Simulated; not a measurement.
The numbers below are computed, except where a source is named.
The hassium ion Hs3+, 105 electrons, occupied as [Rn] 5f14 6d4 7s1.

Level of theory: scalar-relativistic Kohn-Sham, PBE, spin-polarised, spherical densities, finite nucleus; open shells are filled with parallel spins first (spin-orbit coupling, left out, can overturn this in heavy ions); Fermi nuclear charge, rms radius 5.97 fm (estimated from 0.836 A^(1/3) + 0.57 fm) (a radial shooting solver on a logarithmic mesh with Libxc functionals).

Energy parts (Ry):
part                        energy
total                  -85046.3652
kinetic                109226.3790
electron-nucleus      -223426.8799
Hartree                 30425.0824
exchange-correlation    -1270.9467

Orbitals (lengths in bohr, moments of r in powers of bohr):
| orbital | occ. | eigenvalue (Ry) | <1/r> |
|---|---|---|---|
| 1s up | 1 | -12800.29 | 170.6 |
| 1s down | 1 | -12800.29 | 170.6 |
| 2s up | 1 | -2561.353 | 40.31 |
| 2s down | 1 | -2561.343 | 40.31 |
| 2p up | 3 | -1974.177 | 29.84 |
| 2p down | 3 | -1974.168 | 29.84 |
| 3s up | 1 | -680.7209 | 14.50 |
| 3s down | 1 | -680.7171 | 14.50 |
| 3p up | 3 | -523.1319 | 11.65 |
| 3p down | 3 | -523.1281 | 11.65 |
| 3d up | 5 | -419.7561 | 10.56 |
| 3d down | 5 | -419.7491 | 10.56 |
| 4s up | 1 | -191.6338 | 6.352 |
| 4s down | 1 | -191.6253 | 6.352 |
| 4p up | 3 | -140.5505 | 5.268 |
| 4p down | 3 | -140.5427 | 5.268 |
| 4d up | 5 | -101.1691 | 4.727 |
| 4d down | 5 | -101.1598 | 4.727 |
| 4f up | 7 | -63.48396 | 4.376 |
| 4f down | 7 | -63.47513 | 4.376 |
| 5s up | 1 | -49.23383 | 2.989 |
| 5s down | 1 | -49.21381 | 2.989 |
| 5p up | 3 | -32.44349 | 2.477 |
| 5p down | 3 | -32.42599 | 2.477 |
| 5d up | 5 | -18.39046 | 2.104 |
| 5d down | 5 | -18.37254 | 2.104 |
| 5f up | 7 | -5.51264 | 1.627 |
| 5f down | 7 | -5.46945 | 1.636 |
| 6s up | 1 | -10.05966 | 1.318 |
| 6s down | 1 | -9.96994 | 1.328 |
| 6p up | 3 | -5.83743 | 1.014 |
| 6p down | 3 | -5.66269 | 1.029 |
| 6d up | 4 | -2.59973 | 0.7031 |
| 6d down | 0 | -2.34531 | 0.7092 |
| 7s up | 1 | -2.54456 | 0.5417 |
| 7s down | 0 | -2.29516 | 0.5333 |

The highest occupied level is 7s up at -34.621 eV. Spin moment in Bohr magnetons: 5. Summed over all electrons, <r^2> = 54.87 bohr^2, which gives a Langevin (diamagnetic) susceptibility term of -43.5 x 10^-6 cm^3/mol. The electron density at the nucleus is 2.821e+07 e/bohr^3 (large components only).

Cost: the run behind this took 0.52 s (wall time) on one thread (processor not recorded).
